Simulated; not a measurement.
Consider the hydrogenolysis of a C–Ge bond: `S=C[CH2][GeH3]` + H₂ → `CC=S` + GeH₄.

Program: an electronic-structure code. Geometries: PBE0-D4/def2-TZVP. ΔE: electronic, gas phase. CBS: MP2 limit from def2 TZ/QZ plus the TZ coupled-cluster correction, frozen cores. This one scheme is used for every species. Functionals use def2-TZVPP. B3LYP here is the variant with VWN-RPA as its local correlation; programs differ in this. For Ge outer-core shells are correlated without core-valence functions, which leaves a few kJ/mol of doubt a bond. Scalar relativity is left out up to krypton. Each species was taken in one conformer, which may not be the lowest.

`S=C[CH2][GeH3]`:

```xyz
10

S    -0.357    2.503   -1.028
C    -0.884    1.024   -0.647
C    -0.544    0.267    0.562
Ge    0.946   -0.978    0.129
H    -1.526    0.492   -1.355
H    -0.194    0.914    1.366
H    -1.374   -0.361    0.899
H     2.186   -0.144   -0.214
H     0.543   -1.851   -1.069
H     1.204   -1.866    1.357
```

H₂:

```xyz
2

H    -0.259   -0.081    0.256
H     0.259    0.081   -0.256
```

`CC=S`:

Z-matrix (Å, degrees):
```
C
C 1 1.482
H 1 1.096 2 109.7
H 1 1.096 2 109.7 3 116.1
H 1 1.089 2 111.8 3 -122.0
S 2 1.608 1 126.2 3 122.0
H 2 1.094 1 114.7 3 -58.0
```

GeH₄:

```xyz
5

Ge    0.000    0.000    0.000
H     1.296    0.685    0.454
H    -1.039    0.075    1.126
H     0.288   -1.469   -0.334
H    -0.545    0.710   -1.246
```

```json
{"level": "B3LYP-D4", "ΔE (eV)": "-0.30"}
{"level": "r2SCANh-D4", "ΔE (eV)": "-0.28"}
{"level": "BHLYP", "ΔE (eV)": "-0.47"}
{"level": "LC-ωPBE", "ΔE (eV)": "-0.41"}
```

Question: What does CCSD(T)/CBS give? (Best estimate.)

Answer: the program gave: -0.25 eV. The listed levels differ from it by -0.05, -0.03, -0.22, -0.16 eV.

Largest T1 diagnostic among the species: 0.016.

From BLYP to BHLYP (50 % exact exchange), in def2-TZVPP and without D4, ΔE moves by −0.06 eV. The D4 term adds +0.13 eV with B3LYP and +0.07 eV with PBE0; it sums over pairs of atoms, weighted by their polarisabilities, and B3LYP, whose exchange is more repulsive, gets the larger term.

CCSD(T)/CBS has its own doubt, a few kJ/mol and more with outer-core shells, so smaller differences from it don't rank the levels.

Wall times of runs on species here (2 to 10 atoms): PBE0-D4/def2-TZVPP single point (4 runs), 0.05 to 5.5 s each on 2 to 4 threads; B3LYP-D4/def2-TZVPP single point (4 runs), 0.1 to 8 s each on 2 to 4 threads; LC-wPBE/def2-TZVPP single point (2 runs), 1 to 2 s each on 4 threads; PBE0-D4/def2-TZVP relaxation (4 runs), 0.15 to 41 s each on 2 to 4 threads; CCSD(T)/def2-TZVPP single point (4 runs), 0.1 s to 3.7 min each on 2 to 4 threads; PBE0-D4/def2-TZVP vibrational analysis (4 runs), 0.15 s to 2 min each on 2 to 4 threads. They ran on Arm Neoverse N1 or Arm Neoverse V1 (where recorded). Some hosts were shared, and the program was a development build.
